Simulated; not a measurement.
All-electron atom: Ac3+ in [Hg] 6p5 7s1 (not the ground configuration). Method: scalar-relativistic Kohn-Sham, LDA (Slater exchange, Perdew-Wang correlation), spin-polarised, spherical densities, finite nucleus; open shells are filled with parallel spins first (spin-orbit coupling, left out, can overturn this in heavy ions); Fermi nuclear charge, rms radius 5.6697 fm; computed with a radial shooting solver on a logarithmic mesh with Libxc functionals.

Normalised radial functions P(r) = r R(r), r in bohr:

```
   r/bohr * 5d up, o 5d down (the largest magnitude, 1.11, reaches the edge; | marks zero, & curves that meet)
  0.00105                             &
 0.001434                             &
 0.001959                             &
 0.002677                             &
 0.003657                             &
 0.004996                             &
 0.006825                             &
 0.009324                             &
  0.01274                             &
   0.0174                             |&
  0.02377                             | &
  0.03248                             |  &
  0.04437                             |     &
  0.06062                             |        &
  0.08281                             |          &
   0.1131                             |        &
   0.1546                             | &
   0.2111                   &         |
   0.2885             &               |
   0.3941                     &       |
   0.5384                             |           &
   0.7355                             |                          &
    1.005                             |                          &
    1.373                             |               &
    1.875                             |     &
    2.562                             |&
      3.5                             &
    4.782                             &
    6.533                             &
    8.924                             &
```

5d up: eigenvalue -106.84 eV, 2 radial nodes at r = 0.163, 0.452 bohr, <r> = 0.959 bohr, 90 % of the charge inside 1.40 bohr. 5d down: eigenvalue -106.60 eV, 2 radial nodes at r = 0.163, 0.452 bohr, <r> = 0.958 bohr, 90 % of the charge inside 1.40 bohr.

The calculation behind this took 0.41 s of wall time on one thread of Arm Neoverse N1. The host was shared, so the time is rough.
